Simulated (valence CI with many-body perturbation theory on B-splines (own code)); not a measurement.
E1 transitions of Bh CI

Computed by valence CI with perturbative core correlation (CI+MBPT): five valence electrons over a frozen Dirac-Fock core [He], radial functions for each j: 11 s, 11 p, 10 d, 8 f, 5 g, 2 h, with the one-electron correlation potential Σ1, the two-electron term Σ2, the three-electron term Σ3, Breit, model QED; selected CI, second order for the rest, scaled by the run's own slope (own B-spline code, finite nucleus).

The last digits are not significant, and no measured levels were compared; by estimate large intervals hold to a few tenths of a per cent, small ones and those within an open d or f shell to about a per cent. Among the levels kept, up to 5600 cm⁻¹ of a level comes from second order outside the variational space, and about a tenth of that is noise between levels of different J, which matters for small intervals.

Lines 1 to 50 of 600 in falling wavelength, among levels below 33856 eV, chosen from the strongest by gf and those to the six lowest levels. Wavelengths and rates use the calculated energies. Electric multipoles are in the length gauge with retardation, E1 and E2 with the static RPA response of the core. Weak lines are less certain than strong ones. Lines between different terms over intervals too small for the method are left out, as are lines whose strength nearly cancels. The highest levels of a list are the least certain.

Levels are named by their leading jj configuration (3d3/2^4 stands for four electrons in 3d with j = 3/2), which in mixed levels can hold well under half, so a name can repeat and another be missing. Letters in brackets count levels of one name in rising energy.

```csv
λ vac (Å),Upper,Lower,A (s⁻¹),S (a.u.) with core polarisation,S without
1045,(2s^2 2p1/2^2 6h11/2) J=11/2,(2s^2 2p1/2^2 6g9/2) J=9/2,6.98e+07,4.72e-01,4.72e-01
1000,(2s^2 2p1/2^2 7p1/2) J=1/2,(2s^2 2p1/2^2 7s) J=1/2,2.83e+08,2.80e-01,2.80e-01
908.1,(2s^2 2p1/2^2 6d3/2) J=3/2,(2s^2 2p1/2^2 6p3/2) J=3/2,4.20e+07,6.20e-02,6.20e-02
686.4,(2s^2 2p1/2^2 6h9/2) J=9/2,(2s^2 2p1/2^2 6g7/2) J=7/2,2.40e+08,3.84e-01,3.84e-01
660.7,(2s^2 2p1/2^2 6g9/2) J=9/2,(2s^2 2p1/2^2 6f7/2) J=7/2,4.89e+08,6.96e-01,6.96e-01
615.7,(2s^2 2p1/2^2 6p1/2) J=1/2,(2s^2 2p1/2^2 6s) J=1/2,6.31e+08,1.45e-01,1.45e-01
517.9,(2s^2 2p1/2^2 5d3/2) J=3/2,(2s^2 2p1/2^2 5p3/2) J=3/2,1.01e+08,2.78e-02,2.78e-02
390.9,(2s^2 2p1/2^2 5g9/2) J=9/2,(2s^2 2p1/2^2 5f7/2) J=7/2,7.36e+08,2.17e-01,2.17e-01
389.3,(2s^2 2p1/2^2 6g7/2) J=7/2,(2s^2 2p1/2^2 6f5/2) J=5/2,2.30e+09,5.35e-01,5.35e-01
344.5,(2s^2 2p1/2^2 5p1/2) J=1/2,(2s^2 2p1/2^2 5s) J=1/2,1.63e+09,6.58e-02,6.58e-02
332.2,(2s^2 2p1/2^2 6f7/2) J=7/2,(2s^2 2p1/2^2 6d5/2) J=5/2,4.97e+09,7.19e-01,7.19e-01
235.6,(2s^2 2p1/2^2 4d3/2) J=3/2,(2s^2 2p1/2^2 4p3/2) J=3/2,3.84e+08,9.92e-03,9.92e-03
229.2,(2s^2 2p1/2^2 5g7/2) J=7/2,(2s^2 2p1/2^2 5f5/2) J=5/2,3.51e+09,1.67e-01,1.67e-01
191.5,(2s^2 2p1/2^2 5f7/2) J=7/2,(2s^2 2p1/2^2 5d5/2) J=5/2,1.07e+10,2.95e-01,2.95e-01
171.1,(2s^2 2p1/2^2 4p1/2) J=1/2,(2s^2 2p1/2^2 4s) J=1/2,4.96e+09,2.45e-02,2.45e-02
163.1,(2s^2 2p1/2^2 6f5/2) J=5/2,(2s^2 2p1/2^2 6d3/2) J=3/2,3.89e+10,5.00e-01,5.00e-01
148.6,(2s^2 2p1/2^2 6d5/2) J=5/2,(2s^2 2p1/2^2 6p3/2) J=3/2,5.98e+10,5.81e-01,5.81e-01
99.75,(2s^2 2p1/2^2 4f7/2) J=7/2,(2s^2 2p1/2^2 4d5/2) J=5/2,2.11e+10,8.26e-02,8.26e-02
93.77,(2s^2 2p1/2^2 5f5/2) J=5/2,(2s^2 2p1/2^2 5d3/2) J=3/2,8.41e+10,2.05e-01,2.05e-01
90.35,(2s^2 2p1/2^2 3d3/2) J=3/2,(2s^2 2p1/2^2 3p3/2) J=3/2,1.53e+09,2.23e-03,2.23e-03
86.04,(2s 2p1/2^2 2p3/2 3p1/2) J=5/2,(2s 2p1/2^2 2p3/2 3s) J=3/2 [a],4.93e+09,9.31e-03,9.31e-03
85.62,(2s^2 2p1/2^2 5d5/2) J=5/2,(2s^2 2p1/2^2 5p3/2) J=3/2,1.42e+11,2.64e-01,2.64e-01
82.48,(2s 2p1/2^2 2p3/2 3p1/2) J=3/2 [a],(2s 2p1/2^2 2p3/2 3s) J=3/2 [a],2.06e+09,2.28e-03,2.28e-03
76.36,(2s 2p1/2^2 2p3/2 3p1/2) J=1/2,(2s 2p1/2^2 2p3/2 3s) J=3/2 [b],1.19e+10,5.25e-03,5.25e-03
76.32,(2s^2 2p1/2 2p3/2 3p1/2) J=5/2,(2s^2 2p1/2 2p3/2 3s) J=3/2 [b],7.34e+09,9.67e-03,9.67e-03
76.30,(2s 2p1/2^2 2p3/2 3p1/2) J=3/2 [b],(2s 2p1/2^2 2p3/2 3s) J=3/2 [b],7.51e+09,6.58e-03,6.58e-03
74.36,(2s^2 2p1/2 2p3/2 3p1/2) J=3/2 [a],(2s^2 2p1/2 2p3/2 3s) J=1/2,4.68e+09,3.80e-03,3.80e-03
73.97,(2s^2 2p1/2 2p3/2 3d3/2) J=7/2,(2s^2 2p1/2 2p3/2 3p3/2) J=7/2,2.29e+09,3.66e-03,3.66e-03
72.48,(2s^2 2p1/2 2p3/2 3p1/2) J=3/2 [a],(2s^2 2p1/2 2p3/2 3s) J=5/2,4.18e+09,3.14e-03,3.14e-03
71.41,(2s 2p1/2^2 2p3/2 3d3/2) J=7/2,(2s 2p1/2^2 2p3/2 3p3/2) J=7/2,2.70e+09,3.89e-03,3.89e-03
70.01,(2s^2 2p1/2 2p3/2 3p1/2) J=5/2,(2s^2 2p1/2 2p3/2 3s) J=5/2,8.67e+09,8.81e-03,8.81e-03
68.86,(2s^2 2p1/2 2p3/2 3p1/2) J=1/2,(2s^2 2p1/2 2p3/2 3s) J=3/2 [a],1.66e+10,5.36e-03,5.37e-03
67.72,(2s^2 2p1/2 2p3/2 3p1/2) J=3/2 [a],(2s^2 2p1/2 2p3/2 3s) J=3/2 [a],8.76e+09,5.37e-03,5.37e-03
66.98,(2s 2p1/2^2 2p3/2 3p1/2) J=3/2 [b],(2s 2p1/2^2 2p3/2 3s) J=1/2,9.87e+09,5.86e-03,5.86e-03
65.74,(2s^2 2p1/2^2 3p1/2) J=1/2,(2s^2 2p1/2^2 3s) J=1/2,2.31e+10,6.48e-03,6.49e-03
63.50,(2s^2 2p1/2 2p3/2 3d3/2) J=5/2 [b],(2s^2 2p1/2 2p3/2 3p3/2) J=5/2 [a],2.48e+09,1.88e-03,1.88e-03
62.38,(2s 2p1/2^2 2p3/2 3p1/2) J=5/2,(2s 2p1/2^2 2p3/2 3s) J=5/2,1.33e+10,9.55e-03,9.55e-03
60.49,(2s 2p1/2^2 2p3/2 3p1/2) J=3/2 [a],(2s 2p1/2^2 2p3/2 3s) J=5/2,2.42e+10,1.06e-02,1.06e-02
49.16,(2s^2 2p1/2^2 4f5/2) J=5/2,(2s^2 2p1/2^2 4d3/2) J=3/2,1.63e+11,5.73e-02,5.73e-02
46.60,(2s^2 2p1/2 2p3/2 3p1/2) J=3/2 [b],(2s^2 2p1/2 2p3/2 3s) J=3/2 [b],1.39e+10,2.78e-03,2.78e-03
44.86,(2s^2 2p1/2 2p3/2 3p1/2) J=3/2 [b],(2s^2 2p1/2 2p3/2 3s) J=1/2,1.15e+10,2.04e-03,2.04e-03
44.17,(2s^2 2p1/2 2p3/2 3p1/2) J=3/2 [b],(2s^2 2p1/2 2p3/2 3s) J=5/2,4.46e+10,7.59e-03,7.60e-03
43.66,(2s^2 2p1/2^2 4d5/2) J=5/2,(2s^2 2p1/2^2 4p3/2) J=3/2,3.88e+11,9.56e-02,9.56e-02
42.36,(2s^2 2p1/2 2p3/2 3p1/2) J=3/2 [b],(2s^2 2p1/2 2p3/2 3s) J=3/2 [a],1.16e+10,1.74e-03,1.74e-03
39.48,(2s^2 2p1/2^2 6d3/2) J=3/2,(2s^2 2p1/2^2 6p1/2) J=1/2,2.41e+12,2.92e-01,2.92e-01
38.69,(2s^2 2p1/2^2 6p3/2) J=3/2,(2s^2 2p1/2^2 6s) J=1/2,2.60e+12,2.97e-01,2.97e-01
26.78,(2s 2p1/2^2 2p3/2 3p1/2) J=5/2,(2s^2 2p1/2 2p3/2 3p1/2) J=3/2 [b],1.94e+10,1.10e-03,1.10e-03
23.21,(2s 2p1/2^2 2p3/2 3d3/2) J=7/2,(2s^2 2p1/2 2p3/2 3d3/2) J=5/2 [b],3.27e+10,1.61e-03,1.62e-03
23.10,(2s 2p1/2^2 2p3/2 3d5/2) J=7/2 [a],(2s^2 2p1/2 2p3/2 3d5/2) J=5/2 [b],3.88e+10,1.89e-03,1.89e-03
23.09,(2s 2p1/2^2 2p3/2 3d5/2) J=9/2,(2s^2 2p1/2 2p3/2 3d5/2) J=9/2,2.66e+10,1.62e-03,1.62e-03
```

Time and hardware: the run behind this took 92 s on one thread of Intel Xeon Platinum 8559C (Emerald Rapids). The host was shared with other jobs, which can slow a run.
